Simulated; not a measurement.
`[CH3][Al]([F])[N]=C=O` + H₂ → `[CH3][AlH][N]=C=O` + H–F at 400 K and 1 bar (hydrogenolysis of the Al–F bond).

Isolated molecules relaxed with PBE0-D4/def2-TZVP; ΔE leaves out vibrations. CBS: MP2 limit from def2 TZ/QZ plus the TZ coupled-cluster correction, frozen cores. This one scheme is used for every species. One conformer a species, not always the lowest.

```tsv
species	CCSD(T)/CBS energy (Eh)	H − E (kJ/mol)	S (J/(mol·K))
`[CH3][Al]([F])[N]=C=O`	-549.74084	172.0	422.6
H₂	-1.17544	38.0	139.0
`[CH3][AlH][N]=C=O`	-450.45557	179.3	399.2
H–F	-100.39570	36.5	182.2
```

H − E and S are ideal-gas, rigid-rotor, harmonic terms from PBE0-D4/def2-TZVP, for one conformer and one mirror image of each species. For small species the MP2-based limit differs from directly extrapolated CCSD(T) by up to some mEh (0.8 for H₂); such offsets cancel only in part. 1 Eh = 2625.50 kJ/mol, R = 8.31446 J/(mol·K).

**Question.** By hand: ΔE, ΔH, ΔS and ΔG.

**Answer.** ΔE = (-450.45557) + (-100.39570) − (-549.74084) − (-1.17544) = 0.06501 Eh = 170.7 kJ/mol. Δ(H − E) = 179.3 + 36.5 − 172.0 − 38.0 = 5.8, so ΔH = 176.5 kJ/mol. ΔS = 399.2 + 182.2 − 422.6 − 139.0 = 19.8 J/(mol·K). ΔG = 176.5 − 400 × (19.8)/1000 = 168.6 kJ/mol.

**Question.** By hand: the equilibrium constant, and the temperature at which ΔG would vanish if ΔH and ΔS stayed fixed.

**Answer.** log₁₀ K = −ΔG/(RT ln 10) = -22.0. ΔG = 0 at ΔH/ΔS = 8914 K, far beyond where these terms or the molecules hold.

ΔH outweighs TΔS. A doubt of 5 kJ/mol in ΔE shifts log₁₀ K by 0.7 here. Other conformers and mirror images would add mixing entropy, several J/(mol·K) or more a flexible species. Modes under 60 cm⁻¹, often nearly free rotors, make the harmonic entropy too high. These are equilibria of isolated gas molecules and say nothing of rates. Largest T1 diagnostic: 0.015 (customary marks: 0.02 for closed shells, 0.045 for open ones).

Wall-clock times of runs on species here (2 to 9 atoms): PBE0-D4/def2-TZVP relaxation (4 runs), 0.15 to 17 s each; PBE0-D4/def2-TZVP vibrational analysis (4 runs), 0.15 to 87 s each. They ran on 2 to 4 threads of Intel Xeon Platinum 8581C (where recorded). Some hosts were shared with other jobs. The program was a development build.
